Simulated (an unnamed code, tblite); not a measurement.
Complexes of Ti with 0 d electrons: gap (eV) at several levels, gas phase, relaxed structures; the unnamed code, xTB through tblite. Names give formal oxidation states. The structures are stationary points that may keep the symmetry of their start.

```json
{"species": "TiMeF3 (CH3F3Ti)", "state": "singlet", "geometry": "r2SCAN-D4/def2-SVP", "GFN1-xTB": "2.57", "GFN2-xTB": "3.00", "PBE-D4/def2-SVP": "3.85", "PBE-D4/def2-TZVP": "3.81", "r2SCAN-D4/def2-TZVP": "4.26", "PBE0-D4/def2-TZVP": "6.43"}
{"species": "(NMe2)2Ti(OSiH2)2O (C4H16N2O3Si2Ti)", "state": "singlet", "geometry": "PBE-D4/def2-SVP", "GFN1-xTB": "1.76", "GFN2-xTB": "2.22", "PBE-D4/def2-SVP": "2.97", "PBE-D4/def2-TZVP": "3.00", "r2SCAN-D4/def2-TZVP": "3.31", "PBE0-D4/def2-TZVP": "5.21"}
{"species": "Ti(OEt)2(NMe2)2 (C8H22N2O2Ti)", "state": "singlet", "geometry": "r2SCAN-D4/def2-SVP", "GFN1-xTB": "1.77", "GFN2-xTB": "2.30", "PBE-D4/def2-SVP": "3.04", "PBE-D4/def2-TZVP": "3.06", "r2SCAN-D4/def2-TZVP": "3.37", "PBE0-D4/def2-TZVP": "5.28"}
{"species": "TiHCl3", "state": "singlet", "geometry": "PBE0-D4/def2-SVP", "GFN1-xTB": "2.27", "GFN2-xTB": "2.50", "PBE-D4/def2-SVP": "3.62", "PBE-D4/def2-TZVP": "3.61", "r2SCAN-D4/def2-TZVP": "4.12", "PBE0-D4/def2-TZVP": "6.22"}
{"species": "TiH4", "state": "singlet", "geometry": "B3LYP-D4/def2-TZVP", "GFN1-xTB": "1.81", "GFN2-xTB": "2.18", "PBE-D4/def2-SVP": "3.17", "PBE-D4/def2-TZVP": "3.13", "r2SCAN-D4/def2-TZVP": "3.73", "PBE0-D4/def2-TZVP": "5.96"}
{"species": "TiFCl3 (TiCl3F)", "state": "singlet", "geometry": "PBE-D4/def2-SVP", "GFN1-xTB": "2.80", "GFN2-xTB": "2.86", "PBE-D4/def2-SVP": "3.65", "PBE-D4/def2-TZVP": "3.73", "r2SCAN-D4/def2-TZVP": "4.08", "PBE0-D4/def2-TZVP": "5.89"}
{"species": "Ti(C5H4CH2OH)Cl3 (C6H7Cl3OTi)", "state": "singlet", "geometry": "r2SCAN-D4/def2-SVP", "GFN1-xTB": "1.79", "GFN2-xTB": "1.97", "PBE-D4/def2-SVP": "2.65", "PBE-D4/def2-TZVP": "2.77", "r2SCAN-D4/def2-TZVP": "3.06", "PBE0-D4/def2-TZVP": "4.84"}
```

Question: Estimate the rows for (Cl)3Ti-S-SiH3 (TiSiH3SCl3) (singlet, PBE-D4/def2-SVP geometry); Ti(OH)Cl3 (TiCl3OH) (singlet, r2SCAN-D4/def2-SVP geometry); Ti(NEt2)(OMe)3 (C7H19NO3Ti) (singlet, r2SCAN-D4/def2-SVP geometry).

Answer: 
```
                    species    state            geometry  GFN1-xTB  GFN2-xTB  PBE-D4/def2-SVP  PBE-D4/def2-TZVP  r2SCAN-D4/def2-TZVP  PBE0-D4/def2-TZVP
(Cl)3Ti-S-SiH3 (TiSiH3SCl3)  singlet     PBE-D4/def2-SVP      1.90      1.76             2.57              2.61                 2.91               4.62
        Ti(OH)Cl3 (TiCl3OH)  singlet  r2SCAN-D4/def2-SVP      2.94      3.02             3.80              3.85                 4.21               6.03
Ti(NEt2)(OMe)3 (C7H19NO3Ti)  singlet  r2SCAN-D4/def2-SVP      1.98      2.54             3.28              3.29                 3.59               5.50
```

Over the 10 species that have every level, the mean is 2.16 at GFN1-xTB, 2.44 at GFN2-xTB, 3.26 at PBE-D4/def2-SVP, 3.29 at PBE-D4/def2-TZVP, 3.66 at r2SCAN-D4/def2-TZVP, 5.60 at PBE0-D4/def2-TZVP. Orbital gaps grow with the share of exact exchange and aren't one observable across functionals.

Cost: timed runs behind this, on various AMD EPYC and Arm Neoverse processors. Among them: PBE-D4/def2-TZVP single point in the unnamed code (28 runs, 5 to 35 atoms), 0.4 to 58 s each on 2 to 4 threads, plus one NVIDIA H100 GPU for 4 of the runs; PBE0-D4/def2-SVP relaxation in the unnamed code (5 atoms), 9 s on 4 threads; r2SCAN-D4/def2-SVP relaxation in the unnamed code (5 runs, 6 to 35 atoms), 9 s to 9.5 min each on 4 threads. The hosts and some GPUs were shared, so the times are rough. The unnamed code was a development build.
